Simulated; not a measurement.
H2NS, SMILES `[NH+]S` (charge 1, multiplicity 1).

Cartesian coordinates (Å):
SMILES: S[NH+]
```xyz
4

N     -0.8118     0.4215     0.0039
S      0.6742     0.6804     0.0161
H     -1.1553    -0.5484    -0.0160
H      1.2929    -0.5534    -0.0039
```
Charge +1, spin multiplicity 1.

Q: Give the natural occupations of the active orbitals, the CASSCF energy and the corrected energy for frozen-core fic-MRCISD+Q@CASSCF(2e,2o)/cc-pVTZ // PBE0-D3(BJ)/def2-TZVP.

A: 
| Item | Value |
|---|---|
| natural occupations | 1.87, 0.13 |
| CASSCF energy | -452.8467 Ha |
| corrected energy | -453.2137 Ha |
| weight of the reference | 0.900 |
